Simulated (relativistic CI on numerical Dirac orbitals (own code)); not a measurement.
**Ac65+: computed level list**

Calculated at this level of theory: Dirac-Coulomb-Breit CI, KLI orbitals optimised for each configuration, a model potential for QED, unscaled Slater integrals (own radial code, finite nucleus).

Configurations in the expansion (outside the closed core [Ne]): 3s²3p⁶3d⁶, 3s²3p⁵3d⁷, 3s²3p⁴3d⁸, 3s3p⁶3d⁷, 3p⁶3d⁸, 3s3p⁵3d⁸, 3s²3p⁶3d⁵4s, 3s²3p⁶3d⁵4p, 3s²3p⁴3d⁷4s, 3s²3p⁶3d⁵4d, 3s²3p⁵3d⁶4s, 3s²3p⁶3d⁵4f, 3s²3p⁶3d⁴4s², 3s3p⁶3d⁶4s, 3p⁶3d⁷4s, 3s²3p⁶3d⁵5s. Levels of other configurations are missing.

The lowest level is 3s²3p⁶3d⁶ ³F4, with 42 % of that term; Hund's rules for 3s²3p⁶3d⁶ give ⁵D with J = 4, of which the calculation keeps J, while another term leads.

```csv
No.,Configuration,Term,J,E (10³ cm⁻¹),%,Next component (%)
1,3s²3p⁶3d⁶,³F,4,0.0,42,25 ⁵D
2,3s²3p⁶3d⁶,³P,2,86.6,36,22 ³D
3,3s²3p⁶3d⁶,³P,0,293.0,58,32 ¹S
4,3s²3p⁶3d⁶,⁵D,3,1292.7,55,29 ³F
5,3s²3p⁶3d⁶,⁵D,4,1295.2,46,23 ³H
6,3s²3p⁶3d⁶,⁵D,1,1345.7,41,32 ³P
7,3s²3p⁶3d⁶,³H,6,1369.6,63,36 ¹I
8,3s²3p⁶3d⁶,³G,5,1373.6,63,37 ³H
9,3s²3p⁶3d⁶,³F,2,1453.1,46,26 ³P
10,3s²3p⁶3d⁶,³D,3,1468.8,34,24 ³G
11,3s²3p⁶3d⁶,³P,0,1557.3,56,38 ¹S
12,3s²3p⁶3d⁶,¹G,4,1616.4,49,24 ³F
13,3s²3p⁶3d⁶,³P,1,1632.2,73,22 ³D
14,3s²3p⁶3d⁶,¹D,2,1636.6,28,25 ³D
15,3s²3p⁶3d⁶,³F,3,1638.4,58,36 ¹F
16,3s²3p⁶3d⁶,⁵D,2,2634.5,66,21 ³P
17,3s²3p⁶3d⁶,⁵D,0,2661.1,67,31 ¹S
18,3s²3p⁶3d⁶,³H,4,2686.7,42,33 ³F
19,3s²3p⁶3d⁶,⁵D,3,2720.3,37,17 ³D
20,3s²3p⁶3d⁶,³H,5,2729.5,63,37 ³G
21,3s²3p⁶3d⁶,¹I,6,2756.8,64,36 ³H
22,3s²3p⁶3d⁶,³F,3,2808.4,42,36 ³G
23,3s²3p⁶3d⁶,³D,1,2823.8,51,38 ³P
24,3s²3p⁶3d⁶,¹G,4,2839.0,48,39 ³G
25,3s²3p⁶3d⁶,³F,2,2859.6,35,31 ³P
26,3s²3p⁶3d⁶,³F,2,2984.7,64,21 ³P
27,3s²3p⁶3d⁶,³F,4,3036.7,62,33 ¹G
28,3s²3p⁶3d⁶,¹D,2,3212.4,72,12 ³P
29,3s²3p⁶3d⁶,¹S,0,3405.9,77,22 ³P
30,3s²3p⁶3d⁶,³P,1,4042.5,57,43 ⁵D
```

Energies count from the lowest computed level.

The mean weight of the leading LS term, summed over parents, in these 30 levels is 53 %, and that of the leading jj configuration (from the same eigenvectors) 99 %, so jj coupling describes them better and the LS labels are nominal.

At this charge energies of transitions that change n are usually good to better than 1 %, and those within a shell (Δn = 0) to a few per cent.

LS names give the leading component of a level, which can be under half, so a name can repeat, a term be missing and a line seem to break the LS rules.

Timing: the calculation behind this took 1.4 s on one thread (processor not recorded).
